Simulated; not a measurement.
**Nudged elastic band run: BBrF2H2**

The input (input.yaml):

```yaml
crystal:
  periodic: [false, false, false]
  atoms:
    - { symbol: B, position_ang: [-1.394617, -0.489188, -0.122926] }
    - { symbol: Br, position_ang: [-1.892992, 1.157609, -0.963782] }
    - { symbol: F, position_ang: [-0.976418, -1.505034, -0.84587] }
    - { symbol: F, position_ang: [-1.466217, -0.616822, 1.183995] }
    - { symbol: H, position_ang: [2.766305, 1.044643, 0.210984] }
    - { symbol: H, position_ang: [2.96394, 0.408892, 0.5377] }
basis:
  gaussian: { orbitals: def2-mTZVP }
hamiltonian:
  xc: b3lyp
neb:
  order_check: false
  images: 5
  f_tol: 0.05
  max_iterations: 60
  final_atoms:
    - { symbol: B, position_ang: [-0.31363547, -1.15696941, 0.43041163] }
    - { symbol: Br, position_ang: [0.01157683, 2.2300959, -0.97333159] }
    - { symbol: F, position_ang: [-0.73107132, -1.67736109, -0.7090354] }
    - { symbol: F, position_ang: [-1.21997399, -0.79011781, 1.31773094] }
    - { symbol: H, position_ang: [1.41137241, 2.44470046, -0.72806804] }
    - { symbol: H, position_ang: [0.84173254, -1.05024805, 0.66239347] }
  initial_path:
    images:
      - { positions_ang: [[-1.394617, -0.489188, -0.122926], [-1.892992, 1.157609, -0.963782], [-0.976418, -1.505034, -0.84587], [-1.466217, -0.616822, 1.183995], [2.766305, 1.044643, 0.210984], [2.96394, 0.408892, 0.5377]] }
      - { positions_ang: [[-0.99915744, -0.46289642, -0.03877367], [-1.53071225, 1.31973142, -0.94751874], [-0.73243162, -1.46507137, -0.80997818], [-1.22397536, -0.57356687, 1.22934523], [2.09368843, 0.92251639, 0.10147886], [2.39258923, 0.25938685, 0.46554751]] }
      - { positions_ang: [[-0.60369788, -0.43660483, 0.04537866], [-1.16843249, 1.48185384, -0.93125548], [-0.48844524, -1.42510875, -0.77408636], [-0.98173371, -0.53031175, 1.27469546], [1.42107186, 0.80038978, -0.00802629], [1.82123846, 0.10988171, 0.39339501]] }
      - { positions_ang: [[-0.20823831, -0.41031325, 0.12953099], [-0.80615274, 1.64397626, -0.91499222], [-0.24445886, -1.38514612, -0.73819455], [-0.73949207, -0.48705662, 1.32004569], [0.7484553, 0.67826317, -0.11753143], [1.24988769, -0.03962344, 0.32124252]] }
      - { positions_ang: [[-0.2433707, -0.65919864, 0.22982454], [-0.53357621, 1.83934947, -0.93443868], [-0.40666301, -1.48255111, -0.72847483], [-0.89965271, -0.58807702, 1.3192741], [0.96942767, 1.2670756, -0.32104364], [1.11383597, -0.37649831, 0.4349595]] }
      - { positions_ang: [[-0.27850308, -0.90808402, 0.33011808], [-0.26099969, 2.03472268, -0.95388513], [-0.56886717, -1.5799561, -0.71875512], [-1.05981335, -0.68909741, 1.31850252], [1.19040004, 1.85588803, -0.52455584], [0.97778426, -0.71337318, 0.54867648]] }
      - { positions_ang: [[-0.31363547, -1.15696941, 0.43041163], [0.01157683, 2.2300959, -0.97333159], [-0.73107132, -1.67736109, -0.7090354], [-1.21997399, -0.79011781, 1.31773094], [1.41137241, 2.44470046, -0.72806804], [0.84173254, -1.05024805, 0.66239347]] }
```

Launched with:

```bash
$ dft run input.yaml --threads 2 --pin off --max-ram 3072MiB --backend cpu --events-out ev --progress --plain --runs-dir out
```

Output, in part (warnings, iteration lines, the closing report on the highest movable image, with atoms numbered from 0):

```
NEB end point (image 0): max|allowed force component| = 1.133e-2 eV/Å (the criterion of neb.relax_end_points is 1.000e-2)
NEB end point (image 6): max|allowed force component| = 7.872e-3 eV/Å (the criterion of neb.relax_end_points is 1.000e-2)
NEB iter   1: max|band force component| = 5.808e0 eV/Å  barrier→ = 2.0074 eV  barrier← = 1.6208 eV  Δτ_max = 0.2000 Å  (175 SCF iters)
NEB iter   2: max|band force component| = 2.089e0 eV/Å  barrier→ = 1.2909 eV  barrier← = 0.9042 eV  Δτ_max = 0.2000 Å  (178 SCF iters)
NEB iter   3: max|band force component| = 4.535e0 eV/Å  barrier→ = 1.5316 eV  barrier← = 1.1449 eV  Δτ_max = 0.1003 Å  (162 SCF iters)
NEB iter   4: max|band force component| = 2.357e0 eV/Å  barrier→ = 1.1482 eV  barrier← = 0.7615 eV  Δτ_max = 0.0999 Å  (141 SCF iters)
NEB iter   5: max|band force component| = 4.852e0 eV/Å  barrier→ = 1.0072 eV  barrier← = 0.6206 eV  Δτ_max = 0.0511 Å  (157 SCF iters)
NEB iter   6: max|band force component| = 1.493e0 eV/Å  barrier→ = 0.9377 eV  barrier← = 0.5510 eV  Δτ_max = 0.0997 Å  (158 SCF iters)
NEB iter   7: max|band force component| = 5.595e-1 eV/Å  barrier→ = 0.9696 eV  barrier← = 0.5829 eV  Δτ_max = 0.1870 Å  (158 SCF iters)
NEB iter   8: max|band force component| = 3.746e0 eV/Å  barrier→ = 1.0859 eV  barrier← = 0.6993 eV  Δτ_max = 0.1019 Å  (148 SCF iters)
NEB iter   9: max|band force component| = 2.540e0 eV/Å  barrier→ = 1.0403 eV  barrier← = 0.6537 eV  Δτ_max = 0.1009 Å  (145 SCF iters)
NEB iter  10: max|band force component| = 1.152e0 eV/Å  barrier→ = 0.9647 eV  barrier← = 0.5781 eV  Δτ_max = 0.2000 Å  (154 SCF iters)
NEB iter  11: max|band force component| = 1.895e0 eV/Å  barrier→ = 1.1389 eV  barrier← = 0.7523 eV  Δτ_max = 0.0991 Å  (138 SCF iters)
NEB iter  12: max|band force component| = 1.532e0 eV/Å  barrier→ = 0.9404 eV  barrier← = 0.5538 eV  Δτ_max = 0.0500 Å  (158 SCF iters)
NEB iter  13: max|band force component| = 9.614e-1 eV/Å  barrier→ = 0.9164 eV  barrier← = 0.5298 eV  Δτ_max = 0.0499 Å  (157 SCF iters)
NEB iter  14: max|band force component| = 9.389e-1 eV/Å  barrier→ = 0.9012 eV  barrier← = 0.5146 eV  Δτ_max = 0.0252 Å  (153 SCF iters)
NEB iter  15: max|band force component| = 5.402e-1 eV/Å  barrier→ = 0.9051 eV  barrier← = 0.5185 eV  Δτ_max = 0.0500 Å  (149 SCF iters)
NEB iter  16: max|band force component| = 8.375e-1 eV/Å  barrier→ = 0.9416 eV  barrier← = 0.5550 eV  CI = image 4  Δτ_max = 0.1016 Å  (161 SCF iters)
NEB iter  17: max|band force component| = 1.464e0 eV/Å  barrier→ = 1.2242 eV  barrier← = 0.8376 eV  CI = image 4  Δτ_max = 0.1013 Å  (140 SCF iters)
NEB iter  18: max|band force component| = 1.453e0 eV/Å  barrier→ = 1.4185 eV  barrier← = 1.0319 eV  CI = image 4  Δτ_max = 0.2000 Å  (136 SCF iters)
NEB iter  19: max|band force component| = 9.369e-1 eV/Å  barrier→ = 1.8038 eV  barrier← = 1.4172 eV  CI = image 4  Δτ_max = 0.1515 Å  (133 SCF iters)
NEB iter  20: max|band force component| = 9.567e-1 eV/Å  barrier→ = 1.7987 eV  barrier← = 1.4121 eV  CI = image 4  Δτ_max = 0.0767 Å  (136 SCF iters)
NEB iter  21: max|band force component| = 4.270e-1 eV/Å  barrier→ = 1.7705 eV  barrier← = 1.3838 eV  CI = image 4  Δτ_max = 0.0877 Å  (131 SCF iters)
NEB iter  22: max|band force component| = 2.227e-1 eV/Å  barrier→ = 1.7580 eV  barrier← = 1.3714 eV  CI = image 4  Δτ_max = 0.0603 Å  (126 SCF iters)
NEB iter  23: max|band force component| = 1.174e-1 eV/Å  barrier→ = 1.7556 eV  barrier← = 1.3690 eV  CI = image 4  Δτ_max = 0.0364 Å  (122 SCF iters)
NEB iter  24: max|band force component| = 1.029e-1 eV/Å  barrier→ = 1.7546 eV  barrier← = 1.3679 eV  CI = image 4  Δτ_max = 0.0072 Å  (116 SCF iters)
NEB iter  25: max|band force component| = 4.596e-2 eV/Å  barrier→ = 1.7533 eV  barrier← = 1.3667 eV  CI = image 4  Δτ_max = 0.0000 Å  (244 SCF iters)
Total energy: -76194.11689962 eV, -2800.0821498338 hartree
Atom 0 at    -0.185280    -0.405921     0.132942 Å, force    -0.036338    -0.028159     0.003807 eV/Å
Atom 1 at    -0.496846     1.666077    -0.849130 Å, force     0.007399    -0.009025     0.005707 eV/Å
Atom 2 at    -0.341739    -1.340469    -0.793849 Å, force     0.036715     0.031256     0.001011 eV/Å
Atom 3 at    -0.843216    -0.431334     1.283284 Å, force     0.038959     0.027085    -0.008409 eV/Å
Atom 4 at     0.765760     0.674999    -0.110516 Å, force    -0.009460    -0.023479     0.007951 eV/Å
Atom 5 at     1.101323    -0.163253     0.337371 Å, force    -0.037275     0.002322    -0.010067 eV/Å
Dipole moment:     0.388031     0.003397     0.092187 e Å
```

The forces met the threshold. Neighbouring images differ by up to 1.4 eV, so the band resolves the path poorly. A vibrational analysis at the climbing image gives one clearly imaginary mode, 983i cm⁻¹: a first-order saddle point. The orbitals stay closed-shell, which can raise the energy where a bond breaks towards radicals; this wasn't checked here.

Final band (atoms are numbered from 1 in the order of the input):

```csv
image,path coordinate (Å),energy (kcal/mol),B1–Br2 (Å),H5–H6 (Å),B1–H6 (Å)
0,0.00,0.0,1.92,0.74,4.50
1,0.92,0.0,1.92,0.74,3.73
2,1.85,0.4,1.92,0.74,2.92
3,2.77,7.7,1.95,0.75,2.15
4,3.69,40.4,2.31,1.01,1.33
5,4.99,10.9,3.28,2.27,1.19
6,6.29,8.9,3.68,3.80,1.18
```

The run took 4.7 min on 2 threads of Intel(R) Xeon(R) Platinum 8488C (Sapphire Rapids) (shared host), peak memory 0.22 GiB.
